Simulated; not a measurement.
GaH2(OEt) (C₂H₇GaO). The state is a singlet with charge 0. Geometry r2SCAN-D4/def2-SVP; atoms count from 1.

Cartesian coordinates in Å:
```
Ga 0.753 -1.737 1.216
H 0.371 -3.236 1.332
H 2.047 -0.974 1.640
O -0.532 -0.743 0.477
C -0.432 0.641 0.218
C -0.346 0.907 -1.274
H -1.331 1.136 0.633
H 0.444 1.093 0.730
H -0.338 1.989 -1.484
H 0.571 0.466 -1.697
H -1.208 0.457 -1.791
```

Question: Estimate the Mulliken populations from the PBE0/def2-TZVP orbitals of the program.

Answer: 
```
atom  charge (e)
 Ga1        0.36
  H2       -0.06
  H3       -0.08
  O4       -0.38
  C5       -0.03
  C6       -0.34
  H7        0.10
  H8        0.09
  H9        0.11
 H10        0.11
 H11        0.12
```
Mulliken values depend strongly on the basis.

Question: And the Mayer bond orders between heavy atoms (over 0.3)?

Answer: Ga1–O4 1.10 (1.79 Å); O4–C5 0.99 (1.41 Å); C5–C6 1.02 (1.52 Å).
